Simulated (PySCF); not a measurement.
**[Yb(mal)]2+ relaxed at several levels**

Computed with PySCF 2.14.0, def2-SVP on the ligands, density fitting, scalar-relativistic core potentials, no spin-orbit coupling, vacuum. Each row is relaxed at its own level from the same template. Distances are means of the shortest metal–ligand contacts, charges and spins Mulliken's; removal energies are rigid, with the ligand's formal charge and no counterpoise, so too large; for an anion taken off a cation in vacuum most of it is the attraction of opposite charges, and multiply charged cations can part far more cheaply with an electron moved from ligand to metal. lcecp potentials hold a fixed number of 4f electrons in the core, out of states, spins and gaps. Ligands: mal malondialdehyde enolate.

```csv
level,basis on the metal,point group,M–mal (Å),charge on M (e),removal of one mal (eV),"strongest infrared band, degenerate modes summed (cm⁻¹)",unstable modes (below −25 cm⁻¹)
TPSS,lcecp-1-SVP with ECP59,C2v,2.010,1.75,27.49,–,not given
```

(1) What does the calculation give for PBE0, lcecp-1-SVP with ECP59?

One start shape was tried for each, so a minimum needn't be the lowest isomer.

## Answers

(1) point group: C2v, M–mal (Å): 1.996, charge on M (e): 1.81, removal of one mal (eV): 27.35, strongest infrared band, degenerate modes summed (cm⁻¹): 1574, unstable modes (below −25 cm⁻¹): 0.
```xyz
9

Yb    0.0000    0.0000   -0.4510
O     1.2928    0.0000    1.0701
O    -1.2928    0.0000    1.0701
C     1.2162    0.0000    2.3728
C    -1.2162    0.0000    2.3728
C     0.0000    0.0000    3.0506
H     2.1778    0.0000    2.9084
H    -2.1778    0.0000    2.9084
H     0.0000    0.0000    4.1435
```

Time and hardware: 7 timed runs behind this (inputs of 9 atoms) took 0.1 s to 2.3 min of wall time each (median 41 s), on 2 threads of Arm Neoverse V1. The hosts were shared with other jobs, which can slow a run.
